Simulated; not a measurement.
Results of a calculation; reference values are marked as such.
Task: Cf I, 98 electrons, occupied as [Rn] 5f8 7s2 7p2 (not the ground configuration). Code: a radial shooting solver on a logarithmic mesh with Libxc functionals. Model: non-relativistic Kohn-Sham, BLYP, spin-polarised, spherical densities, point nucleus; open shells are filled with parallel spins first (spin-orbit coupling, left out, can overturn this in heavy ions); relativity is left out, which matters for an element this heavy. Some entries of the table are withheld. Estimate them.

orbital,occ.,eigenvalue (Ry),<r^2> (bohr^2)
1s up,1,-8420.871,0.0003177
1s down,1,-8420.870,0.0003177
2s up,1,-1480.334,0.004855
2s down,1,-1480.326,0.004855
2p up,3,-1435.445,0.003558
2p down,3,-1435.440,0.003558
3s up,1,-381.6516,0.02897
3s down,1,-381.5623,0.02897
3p up,3,-359.3707,0.02634
3p down,3,-359.2884,0.02634
3d up,5,-317.7133,0.01980
3d down,5,-317.6524,0.01980
4s up,1,-100.1982,0.1273
4s down,1,-100.1641,0.1273
4p up,3,-89.67808,0.1269
4p down,3,-89.64158,0.1269
4d up,5,-69.99412,0.1239
4d down,5,-69.95037,0.1238
4f up,7,-42.53700,0.1121
4f down,7,-42.46812,0.1120
5s up,1,-22.88686,0.5189
5s down,1,-22.60267,0.5171
5p up,3,-18.63820,0.5592
5p down,3,-18.34534,0.5574
5d up,5,-11.10645,0.6734
5d down,5,-10.79997,0.6724
6s up,1,-3.76233,2.471
6s down,1,-3.59398,2.540
6p up,3,-2.50985,(1)
6p down,3,-2.37657,(2)
5f up,7,-2.22045,1.206
5f down,1,-1.93026,1.253
7s up,1,(3),15.88
7s down,1,(4),16.34
7p up,2,(5),23.94
7p down,0,(6),26.95

Result: 
(1) 6p up <r^2> (bohr^2): 3.049
(2) 6p down <r^2> (bohr^2): 3.153
(3) 7s up eigenvalue (Ry): -0.46356
(4) 7s down eigenvalue (Ry): -0.40135
(5) 7p up eigenvalue (Ry): -0.22948
(6) 7p down eigenvalue (Ry): -0.17220

Timing: the calculation behind this took 0.37 s of wall time on one thread (processor not recorded).
